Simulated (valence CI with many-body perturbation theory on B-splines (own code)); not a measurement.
# Sensitivity of CI+MBPT for At⁵²⁺

Computed by valence CI with perturbative core correlation (CI+MBPT): five valence electrons over a frozen Dirac-Fock core [Ar] 3d10, a basis of 6 s, 6 p, 5 d, 3 f, 1 g functions for each j, with the one-electron correlation potential Σ1, the two-electron term Σ2, the three-electron term Σ3, Breit, model QED; selected CI, second order for the rest, scaled by the run's own slope (own B-spline code, finite nucleus).

No measured spectrum was set against this ion. As an estimate, large intervals hold to a few tenths of a per cent, small ones and those within an open d or f shell to about a per cent. Among the levels kept, up to 390 cm⁻¹ of a level comes from second order outside the variational space, and about a tenth of that is noise between levels of different J, which matters for small intervals.

The reference run has the lowest level (4s^2 4p1/2^2 4p3/2) J=3/2 and an ionisation energy of 3044.60 eV. Its largest variational space holds 10000 state functions.

Levels are named by their leading jj configuration (3d3/2^4 stands for four electrons in 3d with j = 3/2), which in mixed levels can hold well under half, so a name can repeat and another be missing. Letters in brackets count levels of one name in rising energy.

Changed runs:
A. correlating orbitals by l 3 3 3 2 1 → 4 4 3 0 0; size limit of the variational space 10000 → 6000
B. size limit of the variational space 10000 → 1500
C. logarithmic knot step 0.27 → 0.2
D. size limit of the variational space 10000 → 100; second order for the rest on → off (bad on purpose)

Excitation energies of the reference run in cm⁻¹, and shifts in cm⁻¹:

```tsv
Level	Reference	A	B	C	D
(4s^2 4p1/2 4p3/2^2) J=3/2	1560410	-323	+0.9	-0.4	+483
(4s^2 4p1/2^2 4d3/2) J=3/2	1564360	+914	-5.2	+2.1	+2516
(4s^2 4p1/2 4p3/2^2) J=5/2	1613660	+239	-1.6	-0.3	+1360
(4s^2 4p1/2 4p3/2^2) J=1/2	1681720	+483	+4.0	-0.4	-1839
(4s^2 4p1/2^2 4d5/2) J=5/2	1971490	+1113	-6.4	+2.3	+4726
(4s 4p1/2^2 4p3/2^2) J=5/2	2595800	-247	-2.3	+6.9	+869
(4s 4p1/2^2 4p3/2^2) J=1/2	2744180	+283	-3.4	+6.8	-11
(4s 4p1/2^2 4p3/2^2) J=3/2	2760140	+297	-11	+6.7	+2981
(4s^2 4p1/2 4p3/2 4d3/2) J=5/2 [a]	3115380	+486	-5.7	+1.7	+4176
(4s^2 4p1/2 4p3/2 4d3/2) J=3/2 [a]	3122310	+293	-3.0	+1.8	+1936
(4s^2 4p1/2 4p3/2 4d3/2) J=1/2 [a]	3123250	+186	-0.1	+1.7	-460
(4s^2 4p1/2 4p3/2 4d3/2) J=7/2	3170560	+1430	-11	+1.8	+2884
Ionisation energy (eV)	3044.60	-0.17	+0.0015	+0.00098	-0.82
```

Run times: 5 timed runs behind this needed 17 to 34 s of wall time each (median 22 s), on one thread of Arm Neoverse V2. The hosts were shared with other jobs.
